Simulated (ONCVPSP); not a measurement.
## Pseudopotential generation for plutonium: ONCV, Wu-Cohen, fully relativistic.

```json
{
  "Element": "Pu",
  "Generator": "ONCVPSP 4.0.1",
  "Type": "optimised norm-conserving Vanderbilt (ONCV)",
  "Functional": "Wu-Cohen",
  "Relativity": "fully relativistic",
  "Frozen core": "[Xe] 4f14 5d10",
  "Valence charge": "16",
  "Reference configuration": "5f6 6s2 6p6 7s1.5 7p0.5",
  "Partial waves": "6s+7s: rc 2.75 bohr, ncon 3, nbas 7, qcut 3.5 1/bohr, 2 projectors; 6p+7p: rc 3.35 bohr, ncon 4, nbas 7, qcut 4.1 1/bohr, 2 projectors; d scattering state at 0.27 Ha: rc 3.25 bohr, ncon 4, nbas 8, qcut 3.5 1/bohr, 2 projectors, debl 4 Ha; 5f: rc 1.75 bohr, ncon 4, nbas 8, qcut 9.9 1/bohr, 3 projectors, debl 3.6 Ha",
  "Local potential": "polynomial inside 1.60 bohr (lpopt 5, dvloc0 0 Ha)",
  "Core correction": "none"
}
```

Open shells are filled in proportion to 2j + 1.

In the d channel the program set the typed energies aside and used 0.050, 4.050 Ha (j = l + 1/2; the other j can differ).

* Cutoffs needed: 38 Ha and 43 Ha (the cutoffs (Ha) at which the residual kinetic energy of the hardest occupied pseudo-wave falls to 1 and 0.1 mHa per electron)
* Ghost test: no bound ghost flagged; GHOST(+) flagged for s at 8.3 eV, p3/2 at 55.5 eV, p1/2 at 157.0 eV, d3/2 at 216.4 eV
* Largest excitation error: +3.7 meV (all-electron minus pseudo) for 5f6 6s2 6p6 7s0 7p0, out of 4 test configurations

Run time: the ONCVPSP run behind this needed 12 s of wall time on one thread (processor not recorded).
